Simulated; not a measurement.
Relaxation of B(O)H (start shape: bent 150). Method: PBE/6-31G, restricted as run.

Input:
```yaml
crystal:
  periodic: [false, false, false]
  atoms:
    - { symbol: B, position_ang: [-0.0671, 0.0, -0.2246] }
    - { symbol: O, position_ang: [1.2909, 0.0, 0.1393] }
    - { symbol: H, position_ang: [-1.2238, 0.0, 0.0853] }
basis:
  gaussian: { orbitals: "6-31G" }
hamiltonian:
  xc: pbe
magnetization:
  spin_polarized: false
relax:
  f_tol: 0.004
  max_steps: 150
  escape_saddle: false
```

Output:

```
[...]
integrals: 0.00 GiB planned
257 factors; integrals over basis functions are off by at most 2.3e-4 eV
mean field: 0.05 GiB planned
mean field evaluation 1: about -2728.4152 eV, gradient 5.7e1 eV
mean field evaluation 2: about -2618.9741 eV, gradient 1.8e2 eV
mean field evaluation 4: about -2735.1411 eV, gradient 5.0e0 eV
mean field evaluation 8: about -2735.1976 eV, gradient 1.3e-2 eV
mean field evaluation 16: about -2735.1952 eV, gradient 7.6e-5 eV
mean field -2735.19523473 eV, -100.5165708945 hartree, gradient 7.6e-5 eV, S^2 0.000000; 0 other end points of the search recorded, 0 dependent functions left out
the calculation of the forces begins
reference -2735.19525122 eV, -100.5165715005 hartree; 7, 7 occupied and 13, 13 virtual orbitals, 257 factors
relax step   1: F+E_penalty+E_count = -2735.19523473 eV  Δ(F+E_penalty+E_count) = +0.000e0 eV  max|allowed force component| = 7.480e0 eV/Å  Δτ_max = 0.0000 Å  (24 SCF iters, accepted)
these checks for a lower state are left out or cut short: starts, cluster_reference, orbital_swaps, neighbouring_geometries, increment
integrals: 0.00 GiB planned
257 factors; integrals over basis functions are off by at most 1.9e-4 eV
mean field: 0.05 GiB planned
mean field -2736.08827598 eV, -100.5493895550 hartree, gradient 5.1e-6 eV, S^2 0.000000; 0 other end points of the search recorded, 0 dependent functions left out
the calculation of the forces begins
reference -2736.08829167 eV, -100.5493901314 hartree; 7, 7 occupied and 13, 13 virtual orbitals, 257 factors
relax step   2: F+E_penalty+E_count = -2736.08827598 eV  Δ(F+E_penalty+E_count) = -8.930e-1 eV  max|allowed force component| = 3.078e0 eV/Å  Δτ_max = 0.1001 Å  (26 SCF iters, accepted)
these checks for a lower state are left out or cut short: starts, cluster_reference, orbital_swaps, neighbouring_geometries, increment
integrals: 0.00 GiB planned
257 factors; integrals over basis functions are off by at most 1.5e-4 eV
mean field: 0.05 GiB planned
mean field evaluation 32: about -2736.2284 eV, gradient 1.2e-5 eV
mean field -2736.22840537 eV, -100.5545392153 hartree, gradient 1.2e-5 eV, S^2 0.000000; 0 other end points of the search recorded, 0 dependent functions left out
the calculation of the forces begins
reference -2736.22842079 eV, -100.5545397817 hartree; 7, 7 occupied and 13, 13 virtual orbitals, 257 factors
relax step   3: F+E_penalty+E_count = -2736.22840537 eV  Δ(F+E_penalty+E_count) = -1.401e-1 eV  max|allowed force component| = 2.095e0 eV/Å  Δτ_max = 0.0712 Å  (25 SCF iters, accepted)
these checks for a lower state are left out or cut short: starts, cluster_reference, orbital_swaps, neighbouring_geometries, increment
integrals: 0.00 GiB planned
257 factors; integrals over basis functions are off by at most 1.5e-4 eV
mean field: 0.05 GiB planned
mean field -2736.26503097 eV, -100.5558851809 hartree, gradient 1.2e-5 eV, S^2 0.000000; 0 other end points of the search recorded, 0 dependent functions left out
the calculation of the forces begins
reference -2736.26504655 eV, -100.5558857537 hartree; 7, 7 occupied and 13, 13 virtual orbitals, 257 factors
relax step   4: F+E_penalty+E_count = -2736.26503097 eV  Δ(F+E_penalty+E_count) = -3.663e-2 eV  max|allowed force component| = 3.279e-1 eV/Å  Δτ_max = 0.0238 Å  (23 SCF iters, accepted)
these checks for a lower state are left out or cut short: starts, cluster_reference, orbital_swaps, neighbouring_geometries, increment
integrals: 0.00 GiB planned
257 factors; integrals over basis functions are off by at most 1.5e-4 eV
mean field: 0.05 GiB planned
mean field -2736.27608073 eV, -100.5562912521 hartree, gradient 1.7e-5 eV, S^2 0.000000; 0 other end points of the search recorded, 0 dependent functions left out
the calculation of the forces begins
reference -2736.27609649 eV, -100.5562918314 hartree; 7, 7 occupied and 13, 13 virtual orbitals, 257 factors
relax step   5: F+E_penalty+E_count = -2736.27608073 eV  Δ(F+E_penalty+E_count) = -1.105e-2 eV  max|allowed force component| = 1.509e-2 eV/Å  Δτ_max = 0.0418 Å  (23 SCF iters, accepted)
these checks for a lower state are left out or cut short: starts, cluster_reference, orbital_swaps, neighbouring_geometries, increment
integrals: 0.00 GiB planned
257 factors; integrals over basis functions are off by at most 1.5e-4 eV
mean field: 0.05 GiB planned
mean field -2736.27608143 eV, -100.5562912782 hartree, gradient 5.3e-5 eV, S^2 0.000000; 0 other end points of the search recorded, 0 dependent functions left out
the calculation of the forces begins
reference -2736.27609720 eV, -100.5562918576 hartree; 7, 7 occupied and 13, 13 virtual orbitals, 257 factors
relax step   6: F+E_penalty+E_count = -2736.27608143 eV  Δ(F+E_penalty+E_count) = -7.087e-7 eV  max|allowed force component| = 1.920e-2 eV/Å  Δτ_max = 0.0004 Å  (16 SCF iters, accepted)
these checks for a lower state are left out or cut short: starts, cluster_reference, orbital_swaps, neighbouring_geometries, increment
integrals: 0.00 GiB planned
257 factors; integrals over basis functions are off by at most 1.5e-4 eV
mean field: 0.05 GiB planned
mean field -2736.27608347 eV, -100.5562913531 hartree, gradient 2.5e-5 eV, S^2 0.000000; 0 other end points of the search recorded, 0 dependent functions left out
the calculation of the forces begins
reference -2736.27609924 eV, -100.5562919324 hartree; 7, 7 occupied and 13, 13 virtual orbitals, 257 factors
relax step   7: F+E_penalty+E_count = -2736.27608347 eV  Δ(F+E_penalty+E_count) = -2.038e-6 eV  max|allowed force component| = 5.867e-4 eV/Å  Δτ_max = 0.0001 Å  (16 SCF iters, accepted)
integrals: 0.00 GiB planned
257 factors; integrals over basis functions are off by at most 1.5e-4 eV
mean field: 0.05 GiB planned
mean field evaluation 64: about -2736.2478 eV, gradient 3.2e0 eV
mean field -2736.27608347 eV, -100.5562913531 hartree, gradient 2.5e-5 eV, S^2 0.000000; 1 other end points of the search recorded, 0 dependent functions left out
the calculation of the forces begins
reference -2736.27609924 eV, -100.5562919324 hartree; 7, 7 occupied and 13, 13 virtual orbitals, 257 factors
Total energy: -2736.27609924 eV, -100.5562919324 hartree
Atom 0 at    -0.018611     0.000000    -0.000383 Å, force     0.000587    -0.000000    -0.000017 eV/Å
Atom 1 at     1.212780    -0.000000     0.025137 Å, force    -0.000148     0.000000     0.000011 eV/Å
Atom 2 at    -1.194168    -0.000000    -0.024754 Å, force    -0.000439     0.000000     0.000006 eV/Å
Dipole moment:    -0.507556     0.000000    -0.010519 e Å
```

Vibrations at the relaxed geometry, end of the output:

```
reference -2736.27601361 eV, -100.5562887857 hartree; 7, 7 occupied and 13, 13 virtual orbitals, 257 factors
these checks for a lower state are left out or cut short: stability, starts, cluster_reference, orbital_swaps, neighbouring_geometries, increment
integrals: 0.00 GiB planned
257 factors; integrals over basis functions are off by at most 1.5e-4 eV
mean field: 0.05 GiB planned
mean field -2736.27600076 eV, -100.5562883134 hartree, gradient 9.8e-7 eV, S^2 0.000000; 0 other end points of the search recorded, 0 dependent functions left out
the calculation of the forces begins
reference -2736.27601654 eV, -100.5562888932 hartree; 7, 7 occupied and 13, 13 virtual orbitals, 257 factors
Total energy: -2736.27609936 eV, -100.5562919368 hartree
Atom 0 at    -0.018611     0.000000    -0.000383 Å, force     0.000583    -0.000000     0.000012 eV/Å
Atom 1 at     1.212779     0.000000     0.025137 Å, force    -0.000140     0.000000    -0.000003 eV/Å
Atom 2 at    -1.194168     0.000000    -0.024754 Å, force    -0.000443     0.000000    -0.000009 eV/Å
Dipole moment:    -0.507556     0.000000    -0.010520 e Å
Vibrations: 735.23 735.23 1730.76 2882.47 cm⁻¹, zero-point energy 0.377140 eV
```

Outcome: the intended bonds are there, in a shape that is linear; minimum. Bonds are judged by distance (1.2 times the sum of covalent radii, 1.32 for bridging hydrogen, 1.5 where pieces are held stiffly; atoms across a flat four-ring of two O, N, S or halogen bridges, and doubly bridged s-block atoms, are not joined).
